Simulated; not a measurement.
The fermium ion Fm2+ inside a hard spherical wall (all orbitals vanish at R), configuration held at [Rn] 5f12 and not refilled when levels cross. All-electron calculation, scalar-relativistic Kohn-Sham, PBE, spin-polarised, spherical densities, point nucleus; open shells are filled with parallel spins first (spin-orbit coupling, left out, can overturn this in heavy ions). Program: a radial shooting solver on a logarithmic mesh with Libxc functionals. Eigenvalues in eV for spin up, with the zero of energy where the potential of the charges vanishes at infinity; a dash marks a level that is unbound or too diffuse for the functional's potential to be trusted. A positive occupied level is held by the wall or, in an anion where self-interaction has pushed it up, behind a barrier. The pressure on the wall is -dE/dV.

R (bohr)  E (hartree)  kinetic (hartree)    e(5d)    e(6s)    e(6p)    e(5f)  e(7s, empty)  e(6d, empty)  pressure (GPa)
free      -34732.9607          42689.196  -151.75  -75.384  -39.976  -20.226       -15.839       -13.147               0
20        -34732.9607          42689.196  -151.75  -75.384  -39.976  -20.226       -15.839       -13.147        < 0.0001
12        -34732.9607          42689.196  -151.75  -75.384  -39.976  -20.226       -15.839       -13.147        < 0.0001
10        -34732.9607          42689.196  -151.75  -75.384  -39.976  -20.226       -15.839       -13.147        < 0.0001
6         -34732.9602          42689.201  -151.72  -75.356  -39.952  -20.195       -15.424       -12.937          0.0791
5         -34732.9555          42689.247  -151.54  -75.208  -39.823  -20.030       -14.127       -12.320            1.15
3         -34732.2535          42693.960  -143.95  -69.174  -33.344  -13.008        14.319         1.227             474
2.5       -34730.3195          42704.592  -132.91  -60.105  -21.985   -2.558        52.611        19.896            2670
2         -34722.2419          42742.526  -106.42  -33.953   13.002   24.162        153.61        71.480           18300

Timing: 9 timed runs behind this took 0.43 to 0.55 s of wall time each (median 0.52 s), on one thread (processor not recorded).
